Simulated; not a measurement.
The same redistribution along the group B, Al, Ga, In.

Computed with an electronic-structure code on PBE0-D4/def2-TZVP structures; ΔE is electronic, products minus reactants. CCSD(T)/CBS adds triple-zeta CCSD(T) − MP2 to the extrapolated MP2 energy (def2 sets, frozen cores). This one scheme is used for every species. Functionals use def2-TZVPP. Elements past krypton have def2 core potentials. For Ga, In outer-core shells are correlated without core-valence functions, which leaves a few kJ/mol of doubt a bond. Scalar relativity is left out up to krypton. Each species was taken in one conformer, which may not be the lowest.

```csv
reaction,B2PLYP (kJ/mol),ωB97M-V (kJ/mol),CCSD(T)/CBS(def2) (kJ/mol)
`NB(N)Cl` + `COB(F)F` → `COB(N)N` + `FB(F)Cl`,43,41,42
`[NH2][Al]([NH2])[Cl]` + `C[O][Al]([F])[F]` → `C[O][Al]([NH2])[NH2]` + `[F][Al]([F])[Cl]`,18,17,17
`[NH2][Ga]([NH2])[Cl]` + `C[O][Ga]([F])[F]` → `C[O][Ga]([NH2])[NH2]` + `[F][Ga]([F])[Cl]`,17,15,16
`[NH2][In]([NH2])[Cl]` + `C[O][In]([F])[F]` → `C[O][In]([NH2])[NH2]` + `[F][In]([F])[Cl]`,14,12,12
```

Largest T1 diagnostic: 0.017, for `C[O][In]([F])[F]`.

Wall-clock times of runs on species here: PBE0-D4/def2-TZVP vibrational analysis (16 runs), 12 s to 8.5 min each. They ran on 2 to 4 threads of various AMD EPYC, Arm Neoverse and Intel Xeon processors (where recorded). Some shared hosts; development build.
